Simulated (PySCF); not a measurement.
Geometries of 3 isomers of C2H7BN2, from PBE0-D3(BJ)/def2-SVP geometry optimisation, gas phase in PySCF 2.14.0. One conformer each, no zero-point energy, no frequencies.

Problem. Which isomer lies lowest at this level?
A.
```xyz
12
angstrom
C      1.588   -0.480    1.570
B      0.859    0.411    0.448
N     -0.619   -0.236    0.155
C      0.530    1.892    0.907
N      0.242    2.965    1.247
H      1.753   -1.521    1.240
H      1.042   -0.510    2.530
H      2.582   -0.062    1.789
H      1.417    0.410   -0.642
H     -1.128    0.305   -0.545
H     -1.186   -0.259    1.005
H     -0.525   -1.194   -0.187
```
B.
```xyz
12
angstrom
C     -1.276   -0.588   -0.310
N     -0.419    0.099    0.669
B      0.885    0.839    0.054
C      1.753   -0.302   -0.602
N      2.337   -1.189   -1.072
H     -1.635    0.149   -1.038
H     -0.667   -1.331   -0.841
H     -2.128   -1.080    0.179
H     -0.100   -0.564    1.379
H     -0.953    0.811    1.171
H      1.453    1.373    0.992
H      0.475    1.640   -0.770
```
C.
```xyz
12
angstrom
C      1.986    0.271   -0.069
C      0.824    0.619    0.495
B     -0.574   -0.010    0.124
N     -1.742    0.772    0.307
N     -0.634   -1.328   -0.391
H      2.941    0.740    0.198
H      2.036   -0.502   -0.846
H      0.856    1.420    1.248
H     -1.698    1.740    0.591
H     -2.674    0.462    0.075
H      0.175   -1.932   -0.396
H     -1.487   -1.788   -0.675
```

Solution. C. That is `C=CB(N)N`, 28.5 kcal/mol below the next.

| SMILES | atoms numbered as above | E (Eh) | relative (kcal/mol) | relative (kJ/mol) | dipole (D) |
| --- | --- | --- | --- | --- | --- |
| C=CB(N)N | [CH2:1]=[CH:2][B:3]([NH2:4])[NH2:5] | -214.43956 | 0.0 | 0.0 | 1.45 |
| C[B@@H-]([NH3+])C#N | [CH3:1][B@@H-:2]([NH3+:3])[C:4]#[N:5] | -214.39416 | 28.5 | 119.2 | 7.20 |
| C[NH2+][BH2-]C#N | [CH3:1][NH2+:2][BH2-:3][C:4]#[N:5] | -214.37651 | 39.6 | 165.5 | 7.46 |

Time and hardware: 3 timed runs behind this (PBE0-D3(BJ)/def2-SVP geometry optimisation; inputs of 12 atoms) took 14 to 37 s of wall time each, on one thread of Arm Neoverse V1 (where recorded). Some hosts were shared, so the times are rough.
